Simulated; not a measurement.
The numbers below are computed, except where a source is named.
Question: Coulomb parameter of the 5d shell of neutral iridium in the model configuration [Xe] 4f14 5d8 6s1, as a second difference U = [E(n + 0.5) + E(n - 0.5) - 2 E(n)] / (0.5)^2 with all orbitals relaxed. "Bare": the charge of the atom changes with n. "Screened": the 6s shell takes up the change at fixed total charge, which measures U(5d,5d) + U(6s,6s) - 2 U(5d,6s). Code: a radial shooting solver on a logarithmic mesh with Libxc functionals. Model: Dirac Kohn-Sham, BLYP, spin-unpolarised, spherical densities, finite nucleus; open shells are shared between the two j in proportion to 2j + 1; Fermi nuclear charge, rms radius 5.4032 fm. Estimate both.

Answer: U(bare) = 8.816 eV, U(screened by 6s) = 0.877 eV. The step up makes a negative ion, whose loosely bound charge lowers the bare value.

Time and hardware: 5 timed runs behind this needed 0.19 to 0.23 s of wall time each (median 0.2 s), on one thread (processor not recorded).
